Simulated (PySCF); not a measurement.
B(H)3(OMe2) (C2H9BO), SMILES B.COC (of its parts, which are bonded in the computed structure), neutral, multiplicity 1.

The structure is a stationary point at r2SCAN-D4/def2-SVP. The structure was generated by enumeration; whether it is a known compound was not checked.

Two levels are set side by side: TDA-PBE/def2-SVPD (PySCF) and TDA-CAM-B3LYP/def2-SVPD (PySCF). Vertical, same geometry. The lowest singlet is HOMO→LUMO 99 % with PBE and HOMO→LUMO 65 %, HOMO→LUMO+2 16 %, HOMO→LUMO+3 10 % with the other functional; states are paired by order. Differences are taken from unrounded values.

```json
[
 {"quantity": "lowest singlet excitation (eV)", "TDA-CAM-B3LYP": "7.55", "TDA-PBE": "6.12", "TDA-PBE minus TDA-CAM-B3LYP": "-1.43"},
 {"quantity": "lowest triplet excitation (TDA) (eV)", "TDA-CAM-B3LYP": "7.22", "TDA-PBE": "5.99", "TDA-PBE minus TDA-CAM-B3LYP": "-1.23"}
]
```

Functionals without exact exchange tend to place singlet excitations lower, as here. Differences between two approximate levels are no errors against the true value.

Rough cost on one machine, each run with all the roots and properties that it gave: TDA-CAM-B3LYP against TDA-PBE about 3 times.
